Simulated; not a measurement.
All-electron atom: the uranium ion U45+ in [Kr] 4d10 4f1. All-electron calculation, Dirac Kohn-Sham, LB94 model potential, spin-unpolarised, spherical densities, finite nucleus; open shells fill j = l - 1/2 first; Fermi nuclear charge, rms radius 5.8571 fm. Program: a radial shooting solver on a logarithmic mesh with Libxc functionals. Some entries of the table are withheld. Estimate them.

| orbital | occ. | eigenvalue (eV) | r(max) (bohr) |
|---|---|---|---|
| 1s1/2 | 2 | -118039.1 | 0.008124 |
| 2s1/2 | 2 | -23728.19 | 0.04852 |
| 2p1/2 | 2 | (1) | 0.03456 |
| 2p3/2 | 4 | (2) | 0.04353 |
| 3s1/2 | 2 | -7504.185 | 0.1367 |
| 3p1/2 | 2 | -7164.849 | 0.1264 |
| 3p3/2 | 4 | -6265.420 | 0.1439 |
| 3d3/2 | 4 | -5720.133 | 0.1107 |
| 3d5/2 | 6 | -5537.224 | 0.1154 |
| 4s1/2 | 2 | -3223.122 | (3) |
| 4p1/2 | 2 | (4) | 0.2901 |
| 4p3/2 | 4 | (5) | 0.3202 |
| 4d3/2 | 4 | -2555.152 | 0.3040 |
| 4d5/2 | 6 | -2500.583 | 0.3122 |
| 4f5/2 | 1 | (6) | (7) |
| 4f7/2 | 0 | (8) | (9) |

Answer. 
(1) 2p1/2 eigenvalue (eV): -22992.11
(2) 2p3/2 eigenvalue (eV): -19137.96
(3) 4s1/2 r(max) (bohr): 0.2955
(4) 4p1/2 eigenvalue (eV): -3070.767
(5) 4p3/2 eigenvalue (eV): -2797.333
(6) 4f5/2 eigenvalue (eV): -2209.360
(7) 4f5/2 r(max) (bohr): 0.2525
(8) 4f7/2 eigenvalue (eV): -2192.750
(9) 4f7/2 r(max) (bohr): 0.2558

Cost: the run behind this took 0.23 s (wall time) on one thread (processor not recorded).
